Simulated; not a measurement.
Two isomers of CH7NSiZn: A = `C[N]([SiH3])[ZnH]`, B = `N[CH]([SiH3])[ZnH]`.

Isolated molecules relaxed with PBE0-D4/def2-TZVP; ΔE leaves out vibrations. CBS: MP2 limit from def2 TZ/QZ plus the TZ coupled-cluster correction, frozen cores. Functionals use def2-TZVPP. B3LYP here is the variant with VWN-RPA as its local correlation; programs differ in this. Scalar relativity is left out up to krypton. One conformer a species, not always the lowest.

Q: Which is lower in electronic energy at CCSD(T)/CBS, and by how much? (Estimate.)

A: The calculation gave: A, by 119.2 kJ/mol.

Q: Give E(B) − E(A) in kJ/mol with PBE0-D4, B3LYP-D4, B2PLYP, ωB97M-V, B3LYP, CCSD(T)/def2-TZVPP, r2SCAN-D4. (Best estimate.)

A: the program gave: PBE0-D4 107.8, B3LYP-D4 116.2, B2PLYP 121.3, ωB97M-V 114.2, B3LYP 115.3, CCSD(T)/def2-TZVPP 121.0, r2SCAN-D4 114.5. None reverses the order clearly.

Largest T1 diagnostic: 0.015.

From PBE to PBE0 (25 % exact exchange), in def2-TZVPP and without D4, E(B) − E(A) moves by +7.5 kJ/mol. In def2-TZVPP, CCSD(T) changes the Hartree–Fock value by −16.1 kJ/mol (the triples alone add −2.3 kJ/mol) and MP2 changes it by −11.9 kJ/mol.

Wall-clock times of runs on species here (11 atoms): PBE0-D4/def2-TZVPP single point (2 runs), 1.9 to 4 s each; PBE0-D4/def2-TZVP vibrational analysis, 85 s. They ran on 4 threads of Arm Neoverse V1 or Intel Xeon 6985P-C. The hosts were shared, and the program was a development build.
